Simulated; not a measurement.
Reaction (ligand exchange at the Si–C bond): `O=C([SiH3])O[SiH3]` + `NB(O)O[SiH3]` → `NB(O[SiH3])O[SiH3]` + `O=CO[SiH3]`

Program: an electronic-structure code. Geometries: PBE0-D4/def2-TZVP. ΔE: electronic, gas phase. CCSD(T)/CBS is the MP2 limit (def2-TZVPP, def2-QZVPP) plus CCSD(T) − MP2 in def2-TZVPP, frozen cores. Functionals use def2-TZVPP. One conformer a species, not always the lowest.

CCSD(T)/CBS gives -103.4 kJ/mol.

(1) Another level gave -124.0 kJ/mol. Which?
A. PBE0-D4/def2-TZVPP
B. HF/def2-TZVPP
C. SCS-MP2/def2-TZVPP
D. ωB97X-V/def2-TZVPP

Largest T1 diagnostic among the species: 0.016.

## Answers

(1) B. HF/def2-TZVPP -124.0, ωB97X-V -103.2, PBE0-D4 -97.5, SCS-MP2/def2-TZVPP -109.1 kJ/mol.

The D4 term adds −4.4 kJ/mol with B3LYP and −2.6 kJ/mol with PBE0; it sums over pairs of atoms, weighted by their polarisabilities, and B3LYP, whose exchange is more repulsive, gets the larger term. In def2-TZVPP, CCSD(T) changes the Hartree–Fock value by +20.9 kJ/mol (the triples alone add +3.7 kJ/mol) and MP2 changes it by +17.5 kJ/mol.

B3LYP here is the variant with VWN-RPA as its local correlation; programs differ in this.

CCSD(T)/CBS has its own doubt, a few kJ/mol and more with outer-core shells, so smaller differences from it don't rank the levels.

Wall-clock times of runs on species here (8 to 14 atoms): PBE0-D4/def2-TZVPP single point (4 runs), 2.3 to 3.5 s each on 2 to 4 threads, plus one NVIDIA H100 GPU for one of the runs; PBE0-D4/def2-TZVP vibrational analysis (2 runs), 78 s to 2.7 min each on 2 to 4 threads. They ran on various AMD EPYC, Arm Neoverse and Intel Xeon processors. The hosts and some GPUs were shared, and the program was a development build.
